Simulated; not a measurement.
Values are calculated unless marked as measured or tabulated.
Fr LXXVIII, 10 electrons, occupied as [Ne].

Level of theory: non-relativistic Kohn-Sham, LDA (Slater exchange, Perdew-Wang correlation), spin-unpolarised, spherical densities, point nucleus; relativity is left out, which matters for an element this heavy (a radial shooting solver on a logarithmic mesh with Libxc functionals).

Energy parts (hartree):
part                       energy
total                 -14380.1090
kinetic                14378.9314
electron-nucleus      -29501.0429
Hartree                  878.4692
exchange-correlation    -136.4668

Orbitals (lengths in bohr, moments of r in powers of bohr; r(max) is where P^2 peaks):
orbital	occ.	eigenvalue (hartree)	r(max)
1s	2	-3554.517	0.01155
2s	2	-816.1640	0.06206
2p	6	-800.8956	0.04798

The highest occupied level is 2p at -21793 eV. For comparison, the ionisation energy in NIST's Atomic Spectra Database is 22330 eV (theoretical). In exact Kohn-Sham theory the highest level is minus the ionisation energy, but local and semilocal functionals leave it too shallow, through self-interaction and a potential that decays too fast; potentials with the right tail come closer. Virial ratio -V/T = 2.00008. The density falls to 0.001 e/bohr^3 at r = 0.28 bohr. The electron density at the nucleus is 4.616e+05 e/bohr^3.

The calculation behind this needed 0.04 s of wall time on one thread (processor not recorded).
